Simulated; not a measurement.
Reactions of BrH4InN2, SMILES `[NH2][In]([NH2])[Br]`.

Program: an electronic-structure code. Geometries: PBE0-D4/def2-TZVP. ΔE: electronic, gas phase. CCSD(T)/CBS adds triple-zeta CCSD(T) − MP2 to the extrapolated MP2 energy (def2 sets, frozen cores). This one scheme is used for every species. Functionals use def2-TZVPP. Elements past krypton have def2 core potentials. For Br, Ge, In, Sn outer-core shells are correlated without core-valence functions, which leaves a few kJ/mol of doubt a bond. Scalar relativity is left out up to krypton. Each species was taken in one conformer, which may not be the lowest.

```tsv
reaction	PBE-D4 (kJ/mol)	HF/CBS(def2) (kJ/mol)	CCSD(T)/CBS(def2) (kJ/mol)
`[NH2][In]([NH2])[Br]` + `Cc1ccccc1` → `[CH3][In]([NH2])[NH2]` + `Brc1ccccc1`	166	207	174
`[NH2][In]([NH2])[Br]` + H₂S → `[NH2][In]([NH2])[SH]` + HBr	48	66	52
`[NH2][In]([NH2])[Br]` + `[SH][GeH2][Cl]` → `[NH2][In]([SH])[Br]` + `[NH2][GeH2][Cl]`	-48	-62	-50
`[NH2][In]([NH2])[Br]` + `C[Si]N(C)C` → `C[N](C)[In]([NH2])[NH2]` + `C[Si]Br`	127	141	125
`[NH2][In]([NH2])[Br]` + `C[CH](C)[Sn][F]` → `C[CH](C)[In]([NH2])[NH2]` + `[F][Sn][Br]`	-25	-8	-20
`[NH2][In]([NH2])[Br]` + `B1C[SiH2]1` → `[NH2][InH][Br]` + `NB1C[SiH2]1`	-130	-142	-117
`[NH2][In]([NH2])[Br]` + `[Br][AlH][Br]` → `[NH2][In]([Br])[Br]` + `[NH2][AlH][Br]`	-60	-77	-59
```

Largest T1 diagnostic: 0.014, for `[NH2][In]([NH2])[SH]`.

Wall times of runs on species here: PBE0-D4/def2-TZVP vibrational analysis (21 runs), 2.9 s to 7.3 min each. They ran on 2 to 4 threads of various AMD EPYC and Arm Neoverse processors (where recorded), plus one NVIDIA H100 GPU for 3 of the runs. Some shared hosts and GPUs; development build.
